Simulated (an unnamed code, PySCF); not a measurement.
**Gd(NCS)3 in two programs**

Gd(NCS)3 (singlet in the valence; each metal's 4f electrons, 7 of them, lie in its core potential, out of spins and levels), relaxed with PySCF 2.14.0, RKS PBE, Gd lcecp-1-SVP with ECP53, N def2-SVP, C def2-SVP, S def2-SVP; non-relativistic Hamiltonian with scalar-relativistic core potentials where named; density fitting; no spin-orbit coupling:

```xyz
10

Gd    0.0000    0.0000    0.0000
N     2.2153    0.0000    0.0000
C     3.4347    0.0000    0.0000
S     5.0222    0.0000    0.0000
N    -1.1077    1.9185    0.0000
C    -1.7173    2.9745    0.0000
S    -2.5111    4.3494    0.0000
N    -1.1077   -1.9185    0.0000
C    -1.7174   -2.9745    0.0000
S    -2.5111   -4.3493    0.0000
```

There the HOMO–LUMO gap is 2.55 eV. The 4f levels lie in the core potential and are missing.

The same geometry by the unnamed code (PBE, PAW with the 4f shell of lanthanides and the 5f shell of actinides in the valence, a periodic box with 9 Å of vacuum; gaps over both spins; site moments in spheres, but by Gaussian weights under spin-orbit coupling, so that the two can't be compared; unpaired electrons at the start: 7, along z under spin-orbit coupling; the open shells may stand above their lowest state):

```csv
spin-orbit coupling,U on f (eV),gap (eV),spin moment on Gd1 (μB),orbital moment of its f shell (μB),largest force component (eV/Å)
without,0,1.38,6.70,–,0.57
without,5,2.24,6.82,–,0.53
with,5,2.24,6.66,0.03,0.52
```

Q: What does the run with spin-orbit coupling and with U = 0 eV give?

A: gap (eV): 1.35, spin moment on Gd1 (μB): 6.55, orbital moment of its f shell (μB): 0.08, largest force component (eV/Å): 0.55. It took 92 s on 4 threads of Arm Neoverse V2, with other jobs on the host, peak memory 5.1 GiB.

Semilocal functionals tend to give orbital moments well under those of Hund's rules.

Without U the plane-wave gap ends on 4f levels, which the Gaussian run lacks; U moves filled and empty 4f levels apart, though the lowest empty ones can remain 4f.

The spin-orbit runs use fully relativistic datasets of their own, so changes of a few hundredths of an eV needn't come from the coupling.

A frequency check found unstable modes (1, the lowest at -11 cm⁻¹), so the relaxed geometry is a saddle point, or these are noise. An lcecp potential fixes the number of 4f electrons, so in runs with it no electron can move into or out of that shell.
